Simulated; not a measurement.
Geometry (Å), basis def2-TZVPD:
```xyz
4

Pb     0.01301     0.01244     0.01318
H      1.00984    -1.03472    -1.05223
H     -1.01716     1.05515    -1.02453
H     -1.05947    -1.04079     0.99594
```

Output of a run of the program:

```
Functional definition: B2GP-PLYP
integrals: 0.04 GiB planned
779 factors; integrals over basis functions are off by at most 1.1e-3 eV
mean field: 0.31 GiB planned
mean field evaluation 1: about -5281.8397 eV, gradient 5.8e0 eV
mean field evaluation 2: about -5281.8396 eV, gradient 5.8e0 eV
mean field evaluation 4: about -5282.1323 eV, gradient 1.0e0 eV
mean field evaluation 8: about -5282.1407 eV, gradient 2.6e-2 eV
mean field evaluation 16: about -5282.1408 eV, gradient 1.7e-5 eV
mean field -5282.14076507 eV, -194.1150927528 hartree, gradient 2.5e-6 eV, S^2 0.755913; 0 other end points of the search recorded, 0 dependent functions left out
9 core orbitals not correlated
reference -5282.14087967 eV, -194.1150969642 hartree; 4, 3 occupied and 70, 71 virtual orbitals, 779 factors
second order -3.06537289 eV of doubles, -0.00000000 eV of singles
Total energy: -5283.24441391 eV, -194.1556510995 hartree
```

Write an input that produces this run.

One answer among several that fit: 
Input:
```yaml
crystal:
  periodic: [false, false, false]
  atoms:
    - {symbol: Pb, position_ang: [0.01300960, 0.01244349, 0.01318078]}
    - {symbol: H, position_ang: [1.00984036, -1.03472481, -1.05222880]}
    - {symbol: H, position_ang: [-1.01715676, 1.05515155, -1.02453197]}
    - {symbol: H, position_ang: [-1.05947085, -1.04079298, 0.99593670]}
basis:
  gaussian:
    orbitals: def2-TZVPD
hamiltonian:
  xc: {name: B2GP-PLYP}
magnetization: {spin_polarized: true, initial_magnetization: 1}
correlation: {electrons: outside_noble_gas}
```
